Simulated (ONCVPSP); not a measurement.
# Scattering properties, ONCV potential for arsenic (As)

arsenic (As), optimised norm-conserving Vanderbilt (ONCV), made with ONCVPSP 4.0.1 (PBE, scalar-relativistic). Core [Ne], reference 3s2 3p6 3d10 4s2 4p3. Waves: 3s+4s: rc 1.10 bohr, ncon 5, nbas 9, qcut 11.5 1/bohr, 2 projectors; 3p+4p: rc 0.85 bohr, ncon 4, nbas 8, qcut 16.6 1/bohr, 2 projectors; 3d: rc 1.05 bohr, ncon 4, nbas 9, qcut 15.1 1/bohr, 2 projectors, debl 3.6 Ha. Local part: polynomial inside 0.60 bohr (lpopt 5, dvloc0 0 Ha). Core correction: polynomial model core, fcfact 0.6.

The phase is arctan(r·R′/R) of the radial function R(r), unwrapped; energies in Ha, scanned from -8 to 5 Ha. A pole is an energy at which the radial function vanishes at the test radius. The pseudo phase is shifted by a multiple of π to meet the all-electron one at the reference energy, and phase errors are pseudo minus all-electron; the curves can meet again beyond the range given. Levels narrower than the energy grid can be missing from the lists of poles.

```tsv
channel	radius (bohr)	reference energy (Ha)	poles, all-electron	poles, pseudo	unbroken range about the reference energy with phases within 0.05 rad	phase error 1 Ha above the reference energy (rad)
s	1.12	-0.53	-6.46	-6.46	the whole range	-0.000
p	0.86	-0.19	-2.03	-2.03	the whole range	+0.000
d	1.07	-1.49	-0.46	-0.46	the whole range	+0.000
```

Phases in the s channel:

```csv
E (Ha),all-electron,pseudo
-7.96,0.423,0.423
-7.60,-0.426,-0.426
-7.24,-1.127,-1.127
-6.88,-1.416,-1.416
-6.52,-1.555,-1.555
-6.16,-1.637,-1.637
-5.80,-1.694,-1.694
-5.44,-1.738,-1.738
-5.08,-1.774,-1.774
-4.72,-1.807,-1.807
-4.36,-1.838,-1.838
-4.00,-1.868,-1.868
-3.64,-1.899,-1.899
-3.28,-1.932,-1.932
-2.92,-1.967,-1.968
-2.56,-2.007,-2.007
-2.20,-2.052,-2.052
-1.84,-2.104,-2.104
-1.48,-2.167,-2.167
-1.12,-2.242,-2.242
-0.76,-2.334,-2.334
-0.40,-2.450,-2.450
-0.04,-2.594,-2.594
0.32,-2.773,-2.773
0.68,-2.985,-2.985
1.04,-3.219,-3.219
1.40,-3.451,-3.452
1.76,-3.662,-3.663
2.12,-3.838,-3.839
2.48,-3.980,-3.981
2.84,-4.093,-4.095
3.20,-4.184,-4.185
3.56,-4.256,-4.258
3.92,-4.316,-4.317
4.28,-4.365,-4.366
4.64,-4.406,-4.408
5.00,-4.442,-4.444
```

Cost: the ONCVPSP run behind this took 6.4 s of wall time on one thread (processor not recorded).
